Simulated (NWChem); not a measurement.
|  | SMILES | formula | geometry optimised at |
|---|---|---|---|
| A | [Li][CH3] | CH3Li | PBE0-D3(BJ)/def2-TZVP |
| B | IB(F)I | BI2F | PBE0/def2-SVP |
| C | S(F)(=O)F | SOF2 | PBE0/def2-SVP |
| D | C(=C(\Cl)F)/F | C2HClF2 | PBE0/def2-SVP |

Rank by dipole moment, lowest first, as NWChem gives it at B3LYP/def2-SVP; def2 core potentials past Kr.

B (0.35 D), D (1.42 D), C (1.85 D), A (5.35 D)
